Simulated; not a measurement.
Reactions of C₈H₇F₃, SMILES `FC(F)(F)Cc1ccccc1`.

Gas-phase electronic energies from the program, PBE0-D4/def2-TZVP geometries. CCSD(T)/CBS adds triple-zeta CCSD(T) − MP2 to the extrapolated MP2 energy (def2 sets, frozen cores). This one scheme is used for every species. DFT in def2-TZVPP. B3LYP here is the variant with VWN-RPA as its local correlation; programs differ in this. For Ga outer-core shells are correlated without core-valence functions, which leaves a few kJ/mol of doubt a bond. Scalar relativity is left out up to krypton. Each species was taken in one conformer, which may not be the lowest. Close contacts that the SMILES don't draw, and that count in the energies: F···Al 2.03 Å in `[F][Al]([F])[O]CC(F)(F)F`.

| reaction | CCSD(T)/CBS(def2) (kJ/mol) |
| --- | --- |
| `FC(F)(F)Cc1ccccc1` + `[OH][Al]([F])[F]` → `[F][Al]([F])[O]CC(F)(F)F` + `c1ccccc1` | 54 |
| `FC(F)(F)Cc1ccccc1` + `C=CCO` → `C=CCOC(F)(F)F` + `Cc1ccccc1` | 8 |
| `FC(F)(F)Cc1ccccc1` + `Sc1ccccc1` → `c1ccc(Sc2ccccc2)cc1` + `CC(F)(F)F` | ? |
| `FC(F)(F)Cc1ccccc1` + `CCO` → `CCOC(F)(F)F` + `Cc1ccccc1` | -2 |
| `FC(F)(F)Cc1ccccc1` + HCl → `Clc1ccccc1` + `CC(F)(F)F` | ? |
| `FC(F)(F)Cc1ccccc1` + `[OH][GaH2]` → `FC(F)(F)C[O][GaH2]` + `c1ccccc1` | 60 |

Q: Fill in the missing values. (Best estimate.)

A: The calculation gave: `FC(F)(F)Cc1ccccc1` + `Sc1ccccc1` → `c1ccc(Sc2ccccc2)cc1` + `CC(F)(F)F`: -5.3 kJ/mol; `FC(F)(F)Cc1ccccc1` + HCl → `Clc1ccccc1` + `CC(F)(F)F`: +20.9 kJ/mol.

Largest T1 diagnostic: 0.015, for `[OH][GaH2]`.

Wall times of runs on species here (2 to 23 atoms): PBE0-D4/def2-TZVPP single point (16 runs), 0.2 to 13 s each on 2 to 4 threads, plus one NVIDIA H100 GPU for 8 of the runs; PBE0-D4/def2-TZVP vibrational analysis (11 runs), 1.5 s to 4.6 min each on 2 to 4 threads, plus one NVIDIA H100 GPU for 4 of the runs. They ran on various AMD EPYC and Arm Neoverse processors (where recorded). Some hosts and some GPUs were shared, so the times are rough. The program was a development build.
